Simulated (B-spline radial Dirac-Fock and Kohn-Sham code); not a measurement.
Photoelectron lines of Am⁵⁺ at Ga Kα (9251.7 eV)

System: Am⁵⁺, configuration [Rn] 5f4.

Model: independent-particle photoionisation in a Dirac-Hartree-Slater potential with a Latter tail, all multipoles, thresholds from Dirac-Fock ΔSCF. Program: a radial atomic solver. The asymmetry parameter β is from the dipole term alone. Kinetic energies are from the vacuum level. Open shells are spread statistically over j, without multiplet splitting.

```
  subshell  electrons  binding (eV)  kinetic (eV)  σ (kb)     β
   M1 (3s)          2        6213.0        3038.7    6.08  1.75
M2 (3p1/2)          2        5822.2        3429.5    9.15  1.52
M3 (3p3/2)          4        4781.7        4470.0    18.7  1.61
M4 (3d3/2)          4        4171.9        5079.8    16.4  1.30
M5 (3d5/2)          6        3967.3        5284.4       ?     ?
   N1 (4s)          2        1700.4        7551.3    1.99  1.80
N2 (4p1/2)          2        1521.9        7729.8    2.62  1.68
N3 (4p3/2)          4        1243.8        8007.9    4.90  1.75
N4 (4d3/2)          4         960.4        8291.3    3.50  1.41
N5 (4d5/2)          6         909.8        8341.9    4.46  1.27
N6 (4f5/2)          6         535.0        8716.7   0.759  0.89
N7 (4f7/2)          8         521.9        8729.8   0.910  0.84
   O1 (5s)          2         444.2        8807.5   0.551  1.80
O2 (5p1/2)          2         371.0        8880.7   0.667  1.69
O3 (5p3/2)          4         303.1        8948.6    1.21  1.78
O4 (5d3/2)          4         192.1        9059.6   0.718  1.43
O5 (5d5/2)          6         181.7        9070.0   0.907  1.26
O6 (5f5/2)       1.71         67.62        9184.1  0.0290  0.88
O7 (5f7/2)       2.29         66.26        9185.4  0.0344  0.83
   P1 (6s)          2         117.5        9134.2   0.126  1.81
P2 (6p1/2)          2         92.15        9159.6   0.137  1.70
P3 (6p3/2)          4         78.44        9173.3   0.240  1.78
```

Q: What are σ and β for M5 (3d5/2)?

A: σ = 20.9 kb, the largest of all subshells and 22 % of the total, and β = 1.25.

Values without a named source are computed, but for edge energies of neutral atoms, which are taken from tables.
